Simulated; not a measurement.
Question: Valence configurations of Am IV (all share [Rn]). Calculated with a radial shooting solver on a logarithmic mesh with Libxc functionals: Dirac Kohn-Sham, PBE, spin-unpolarised, spherical densities, finite nucleus; open shells are shared between the two j in proportion to 2j + 1; Fermi nuclear charge, rms radius 5.9048 fm. Order these by energy: 5f5 7s0.5 7p0.5; 5f5 6d0.5 7p0.5; 5f5 7p1; 5f2 6d2.5 7p1.5; 5f5 6d1; 5f5.5 7p0.5; 5f5 7s1; 5f3 6d1.5 7p1.5; 5f6; 5f3 6d2 7p1.

Answer: From the lowest, in eV above it: 5f6 0.000; 5f5.5 7p0.5 6.850; 5f5 6d1 7.638; 5f5 7s1 8.391; 5f5 6d0.5 7p0.5 11.209; 5f5 7s0.5 7p0.5 11.683; 5f5 7p1 14.985; 5f3 6d2 7p1 40.237; 5f3 6d1.5 7p1.5 45.239; 5f2 6d2.5 7p1.5 62.767. NIST lists [Rn] 5f6 as the ground configuration; this level of theory agrees among the configurations tried. The energies are those of spherical spin-averaged densities, not of single terms.

Run times: 10 timed runs behind this took 0.25 to 0.29 s of wall time each (median 0.28 s), on one thread of Arm Neoverse N1. The hosts were shared with other jobs, which can slow a run.
